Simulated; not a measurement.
PBE against PBE0-D3(BJ) for MoH5, multiplicity 2. Each level is taken at its own relaxed geometries (where no basis is named, def2-TZVP with def2 ECPs; DFT functionals carry a dispersion term only where D3 is named).

The structure compared is the lowest at PBE0-D3(BJ) among those that both levels reach and that pass the checks made (modes over 15 cm⁻¹, clear bonding, no singlet with degenerate open orbitals and, where defined, T1 under 0.022 for singlets or 0.03 for open shells and <S²> within 0.1 of the pure value). Its geometry at PBE0-D3(BJ):

```xyz
6

Mo    -0.2693     0.0000     0.0000
H      0.5837     0.0000     1.4273
H      0.5837     0.0000    -1.4273
H      1.3704     0.0000     0.0000
H     -1.1343     1.4578     0.0000
H     -1.1343    -1.4578     0.0000
```
Charge 0, spin multiplicity 2.

```
quantity                                 PBE  PBE0-D3(BJ)  PBE − PBE0-D3(BJ)
-------------------------------------  -----  -----------  -----------------
mean Mo–H bond (Å)                     1.683        1.671             +0.012
highest mode (cm⁻¹)                     1994         2070                -76
harmonic zero-point energy (kcal/mol)  20.20        20.59              -0.39
```

The ab initio and DFT runs are unrestricted. Only some starts were tried; other isomers or loose complexes may lie lower. Modes are matched by rank, not by symmetry. CCSD(T) was run as well, but none of its ends passes the checks.

PBE0-D3(BJ) is itself an approximate functional, so these are differences between two approximations. Differences are taken before rounding.
Like structures have the same bonds, angles within 12° and torsions within 30°; open shells and d-metal species must also agree within 0.045 Å and 12 % in the top mode, and such a diatomic may not be both longer by over 0.015 Å and stiffer by over 3 % at one level, to screen out the grossest mismatches of electronic state.
Spin–orbit coupling is left out, which matters for heavy atoms. The multiplicity was held at 2; other spin states were not compared, and one may lie lower.
Bonds are judged by distance (1.2 times the sum of covalent radii, 1.32 for bridging hydrogen, 1.5 where pieces are held stiffly; atoms across a flat four-ring of two O, N, S or halogen bridges, and doubly bridged s-block atoms, are not joined).
